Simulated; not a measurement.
The gradient vanishes at this geometry of [TeH3]+ (point group D3h).

```xyz
4

Te     0.0000     0.0000     0.0000
H     -0.8218     0.0000     1.4234
H     -0.8218     0.0000    -1.4234
H      1.6436     0.0000     0.0000
```
Charge +1, spin multiplicity 1.

### Question
Is this stationary point a minimum or a saddle point for PBE/def2-TZVP with def2 ECPs, restricted? Give the evidence from the Hessian.

### Answer
First-order saddle, 1136i cm⁻¹. Modes (cm⁻¹): 1136i, 724, 724, 2106, 2186, 2186. The lowest imaginary mode moves mainly H2, H3, H4. Stepping along it and relaxing lowers the energy by 46.3 kcal/mol: the bonds are kept, in a shape that is pyramidal, angles summing to 272° (that point against this one: sorted bond angles differing by up to 29°), and the point group is then C3v (minimum).
